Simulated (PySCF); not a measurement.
Lowest triplet excitation (TDA) (eV) of eight silicon and germanium compounds: TDDFT-PBE beside TDDFT-PBE0, computed with PySCF for isolated molecules in the bases named; differences from unrounded values. The eight are the first of their class met in an unordered collection, after screening for sound electronic states; none was chosen by its value. Each molecule has one DFT geometry for both levels.

```
molecule                                                    basis  TDDFT-PBE0  TDDFT-PBE  difference
------------------------------------------------------  ---------  ----------  ---------  ----------
C3H8Si, SMILES C/C=C\[SiH3]                             def2-SVPD        3.96       4.07        0.10
ClF3H2Si2, SMILES F[Si](F)(F)[SiH2]Cl                   def2-SVPD        5.73       5.32       -0.41
CH₈FNSi₂, SMILES N[SiH2][SiH2]CF                        def2-SVPD        4.89       4.40       -0.49
Se(Me)(OSiH3) (CH₆OSeSi), SMILES [SiH3]O[Se]C           def2-SVPD        2.67       2.53       -0.14
Si(F)(OH)(SH)2 (FH₃OS₂Si), SMILES S[Si](O)(S)F          def2-SVPD        5.82       5.43       -0.40
GeH6OSi, SMILES [O]([SiH3])[GeH3]                       def2-SVPD        6.24       5.58       -0.66
Si(H)(F)(Cl)(OMe) (CH₄ClFOSi), SMILES CO[SiH](F)Cl      def2-SVPD        7.79       6.87       -0.92
germylsulfanylgermane (Ge2H6S), SMILES [GeH3][S][GeH3]  def2-SVPD        4.85       4.44       -0.41
```

TDDFT-PBE lies below TDDFT-PBE0 in 7 and above it in 1 of the eight; the mean signed difference is -0.42 and the largest -0.92 eV.
